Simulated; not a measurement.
Species: B36 (hexagon with a central hole), charge 0, multiplicity 1, gas phase. Level: PBE-D3(BJ)/def2-SVPD // PBE0-D3(BJ)/def2-SVP. The multiplicity was assumed; other spin states weren't computed. The geometry has C6v symmetry (within 0.05 Å) and had no frequency check at the DFT level, so a distortion to lower symmetry isn't ruled out. 1 Ha = 27.2114 eV.

```csv
state (all at the geometry of the parent),total energy (Ha)
"parent, N electrons",-892.58791
N − 1 electrons,-892.32491
N + 1 electrons,-892.69965
```

The Kohn–Sham HOMO–LUMO gap of the parent is 1.11 eV, and the atom farthest from the centroid lies 4.9 Å from it.

Question: Work out the vertical ionisation energy, the vertical electron affinity and the fundamental gap. Read what the fundamental gap exceeds the Kohn–Sham gap by as a charging energy e²/C, and give C and the radius of a conducting sphere of that capacitance.

Answer: IE = E(N − 1) − E(N) = 0.26300 Ha = 7.16 eV. EA = E(N) − E(N + 1) = 0.11174 Ha = 3.04 eV. Both are measured against an electron at rest far away. Fundamental gap IE − EA = 4.12 eV. Charging energy U = 4.12 − 1.11 = 3.01 eV. C = e²/U = 0.1602 aF·eV / 3.01 eV = 0.053 aF. A sphere has C = 4πε₀R, so R = 14.40 eV·Å / U = 4.8 Å, against 4.9 Å to the farthest nucleus. The reading is a model: it holds as far as a semilocal functional adds the electron as a classical charge, and a dielectric around the species lowers U.
